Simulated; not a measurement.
A nudged elastic band was laid between two geometries of C2H7BOSi (12 atoms, charge 0, multiplicity 1).

Level of theory: RKS B3LYP-D4/STO-3G.

```yaml
movable_images: 5
climbing_image: yes
spring: 5.0 eV/Å²
optimiser: quadratic models (default)
start_path: IDPP
force_threshold: 0.05 eV/Å
iteration_limit: 49
end_points: relaxed
```

Initial state:

```xyz
12
Properties=species:S:1:pos:R:3
C -1.256 0.965 -0.036
C -0.602 -0.319 -0.598
B 0.257 -1.424 0.098
Si 1.557 -0.242 0.823
O 0.903 -0.288 -0.898
H -0.874 1.238 0.957
H -2.338 0.781 0.053
H -1.113 1.820 -0.718
H -1.094 -0.621 -1.542
H 0.295 -2.563 -0.141
H 1.368 1.083 1.375
H 2.973 -0.485 0.660
```

Final state:

```xyz
12
Properties=species:S:1:pos:R:3
C -1.077 1.140 -0.225
C -0.399 -0.124 -0.804
B 0.078 -1.443 -0.114
Si 1.174 -0.601 1.190
O 1.117 -0.274 -0.621
H -0.643 2.060 -0.650
H -1.010 1.192 0.871
H -2.143 1.108 -0.501
H -0.583 -0.195 -1.893
H 0.086 -2.522 -0.552
H 0.939 0.632 1.912
H 2.537 -1.028 1.422
```

Question: What changes between the two ends?

Answer: No bond is made or broken. The dihedral H6–C1–C2–O5 goes from -65 to 58°. The two ends are copies of one structure, up to a mirror image or an exchange of like atoms.

Question: Give the energies along the band, and the barrier.

Answer: It converged. The highest image is number 3 of 0 to 6, 0.066 eV above the ends, which have the same energy within 2 meV. A vibrational analysis at the climbing image gives one clearly imaginary mode, 170i cm⁻¹: a first-order saddle point. Limits of this set-up: minimal basis.

```json
{"image": "0", "path coordinate (Å)": "0.00", "energy (eV)": "0.000", "dihedral H6–C1–C2–O5 (°)": "-65"}
{"image": "1", "path coordinate (Å)": "0.57", "energy (eV)": "0.016", "dihedral H6–C1–C2–O5 (°)": "-45"}
{"image": "2", "path coordinate (Å)": "1.13", "energy (eV)": "0.049", "dihedral H6–C1–C2–O5 (°)": "-25"}
{"image": "3", "path coordinate (Å)": "1.70", "energy (eV)": "0.066", "dihedral H6–C1–C2–O5 (°)": "-5"}
{"image": "4", "path coordinate (Å)": "2.30", "energy (eV)": "0.047", "dihedral H6–C1–C2–O5 (°)": "17"}
{"image": "5", "path coordinate (Å)": "2.91", "energy (eV)": "0.014", "dihedral H6–C1–C2–O5 (°)": "38"}
{"image": "6", "path coordinate (Å)": "3.51", "energy (eV)": "0.000", "dihedral H6–C1–C2–O5 (°)": "58"}
```

Question: What is the geometry of the highest image?

Answer: 
```xyz
12
Properties=species:S:1:pos:R:3
C -1.124 1.101 -0.173
C -0.454 -0.164 -0.783
B 0.116 -1.447 -0.095
Si 1.261 -0.534 1.114
O 1.076 -0.264 -0.701
H -0.387 1.746 0.329
H -1.887 0.818 0.569
H -1.609 1.696 -0.960
H -0.710 -0.279 -1.852
H 0.127 -2.538 -0.503
H 1.016 0.705 1.820
H 2.653 -0.896 1.268
```

Question: What are the harmonic wavenumbers there?

Answer: 170i, 264, 332, 469, 509, 619, 653, 748, 795, 854, 912, 934, 990, 1052, 1125, 1141, 1190, 1241, 1326, 1510, 1570, 1677, 1686, 2633, 2687, 3074, 3313, 3378, 3472, 3483 cm⁻¹.

Run time: 2.2 min on 1 thread of Intel(R) Xeon(R) Processor @ 2.50GHz (Skylake/Cascade Lake), on a shared host, peak memory 0.12 GiB.
